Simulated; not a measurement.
The gradient vanishes at this geometry of GeH3.

```xyz
4

Ge     0.0000     0.0000     0.0000
H     -0.7588     0.0000     1.3142
H     -0.7588     0.0000    -1.3142
H      1.5175     0.0000     0.0000
```
Charge 0, spin multiplicity 2.

Task: Is this stationary point a minimum or a saddle point for PBE0-D3(BJ)/def2-TZVP, unrestricted as run? Give the evidence from the Hessian.

Result: First-order saddle, 656i cm⁻¹. Vibrational wavenumbers (cm⁻¹): 656i, 833, 833, 2218, 2253, 2253. The lowest imaginary mode moves mainly H2, H3, H4. Stepping along it and relaxing lowers the energy by 4.80 kcal/mol: the bonds are kept, in a shape that is pyramidal, angles summing to 333° (that point against this one: sorted bond angles differing by up to 9°), and the point group is then C3v (minimum). The finite-difference Hessian keeps the D3 coordination weights fixed. At the final point <S²> = 0.75.
